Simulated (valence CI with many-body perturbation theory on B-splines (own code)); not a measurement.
Values are calculated unless marked as measured or tabulated.
**Sensitivity of CI+MBPT for Mc XLV**

Level of theory: configuration interaction combined with many-body perturbation theory (CI+MBPT): three valence electrons over a frozen Dirac-Fock core [Xe] 4f14, radial functions for each j: 6 s, 6 p, 5 d, 5 f, 1 g, with the one-electron correlation potential Σ1, the two-electron term Σ2, the three-electron term Σ3, Breit, model QED; selected CI, second order for the rest, scaled by the run's own slope (own B-spline code, finite nucleus).

The last digits are not significant, and no measured levels were compared; by estimate large intervals hold to a few tenths of a per cent, small ones and those within an open d or f shell to about a per cent. The list stops below the first excitations out of the core. Only levels of the ground parity were solved; by the run's estimate the other parity begins above the list, which can be wrong where configurations are misplaced. The start configuration was taken from a lighter ion of the sequence.

The reference run has the lowest level (5d3/2^3) J=3/2 and an ionisation energy of 1728.77 eV. Its largest variational space holds 2247 state functions.

Levels are named by their leading jj configuration (3d3/2^4 stands for four electrons in 3d with j = 3/2), which in mixed levels can hold well under half, so a name can repeat and another be missing. Letters in brackets count levels of one name in rising energy.

Changed runs:
A. QED terms on → off
B. orbitals per symmetry with explicit Σ2 and valence Breit (the others get mean screening factors) 5 → 1
C. shift of the energy in Σ1 (hartree) 0 → -36.817
D. scale of Σ1 1 → 0 (bad on purpose)

Excitation energies of the reference run in cm⁻¹, and shifts in cm⁻¹:

| Level | Reference | A | B | C | D |
| --- | --- | --- | --- | --- | --- |
| (5d3/2^2 5d5/2) J=5/2 [a] | 362407 | -777 | +35 | -28408 | -2503 |
| (5d3/2^2 5d5/2) J=3/2 | 376425 | -774 | +26 | -28885 | -2496 |
| (5d3/2^2 5d5/2) J=1/2 | 392058 | -776 | +29 | -29324 | -2501 |
| (5d3/2^2 5d5/2) J=9/2 | 392174 | -776 | +58 | -28528 | -2509 |
| (5d3/2^2 5d5/2) J=7/2 | 393035 | -780 | +53 | -28840 | -2517 |
| (5d3/2^2 5d5/2) J=5/2 [b] | 458011 | -784 | +66 | -30636 | -2526 |
| (5d3/2 5d5/2^2) J=7/2 [a] | 749210 | -1552 | +93 | -88956 | -4995 |
| (5d3/2 5d5/2^2) J=9/2 | 764927 | -1556 | +99 | -76998 | -5011 |
| (5d3/2 5d5/2^2) J=3/2 [a] | 774916 | -1554 | +105 | -116036 | -4997 |
| (5d3/2 5d5/2^2) J=1/2 | 783250 | -1556 | +98 | -108320 | -5003 |
| (5d3/2 5d5/2^2) J=5/2 [a] | 783648 | -1550 | +86 | -86828 | -4988 |
| (5d3/2 5d5/2^2) J=11/2 | 791099 | -1556 | +115 | -83932 | -5014 |
| Ionisation energy (eV) | 1728.77 | -0.14 | +0.044 | -3.77 | -2.80 |

Time and hardware: 5 timed runs behind this needed 37 to 52 s of wall time each (median 50 s), on one thread of Arm Neoverse V1. The hosts were shared with other jobs.
